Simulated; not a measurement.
Species: Lu16+. Configuration: [Kr] 4d9.5 4f9 5f0.5 (fractional occupations, a model configuration).

Calculated with a radial shooting solver on a logarithmic mesh with Libxc functionals: Dirac Kohn-Sham, BLYP, spin-unpolarised, spherical densities, finite nucleus; open shells fill j = l - 1/2 first; Fermi nuclear charge, rms radius 5.37 fm.

Energy parts (eV):
part                      energy
total                 -394116.29
kinetic                439430.30
electron-nucleus      -958915.50
Hartree                133227.26
exchange-correlation    -7858.35

Orbitals (lengths in bohr, moments of r in powers of bohr; <r^-3> diverges for s and p1/2; r(max) is where P^2 peaks):
| orbital | occ. | eigenvalue (eV) | r(max) | <r^-3> | <r^2> |
|---|---|---|---|---|---|
| 1s1/2 | 2 | -63536.49 | 0.01213 | - | 0.0005122 |
| 2s1/2 | 2 | -11126.63 | 0.06949 | - | 0.007860 |
| 2p1/2 | 2 | -10640.08 | 0.05191 | - | 0.005639 |
| 2p3/2 | 4 | -9521.962 | 0.05844 | 14150 | 0.006848 |
| 3s1/2 | 2 | -2814.876 | 0.1959 | - | 0.05153 |
| 3p1/2 | 2 | -2599.209 | 0.1838 | - | 0.04746 |
| 3p3/2 | 4 | -2360.453 | 0.1973 | 3149 | 0.05414 |
| 3d3/2 | 4 | -1993.640 | 0.1551 | 540.7 | 0.04226 |
| 3d5/2 | 6 | -1941.487 | 0.1588 | 466.4 | 0.04410 |
| 4s1/2 | 2 | -852.1223 | 0.4440 | - | 0.2503 |
| 4p1/2 | 2 | -763.5168 | 0.4441 | - | 0.2575 |
| 4p3/2 | 4 | -706.7222 | 0.4717 | 753.5 | 0.2899 |
| 4d3/2 | 4 | -559.9383 | 0.4682 | 115.4 | 0.3090 |
| 4d5/2 | 5.5 | -549.1122 | 0.4767 | 98.09 | 0.3199 |
| 4f5/2 | 6 | -364.7710 | 0.4364 | 19.84 | 0.3603 |
| 4f7/2 | 3 | -362.5823 | 0.4402 | 19.14 | 0.3660 |
| 5f5/2 | 0.5 | -198.2089 | 1.293 | 5.256 | 2.011 |
| 5f7/2 | 0 | -197.6174 | 1.299 | 5.114 | 2.026 |

The highest occupied level is 5f5/2 at -198.21 eV. The density falls to 0.001 e/bohr^3 at r = 2.23 bohr. The electron density at the nucleus is 1.111e+06 e/bohr^3. Summed over all electrons, <r^2> = 10.34 bohr^2, which gives a Langevin (diamagnetic) susceptibility term of -8.19 x 10^-6 cm^3/mol.

Run on one thread of a shared host, so times are rough (Arm Neoverse V2): 0.13 s of CPU time, 0.13 s wall, 15 iterations on 2189 mesh points.
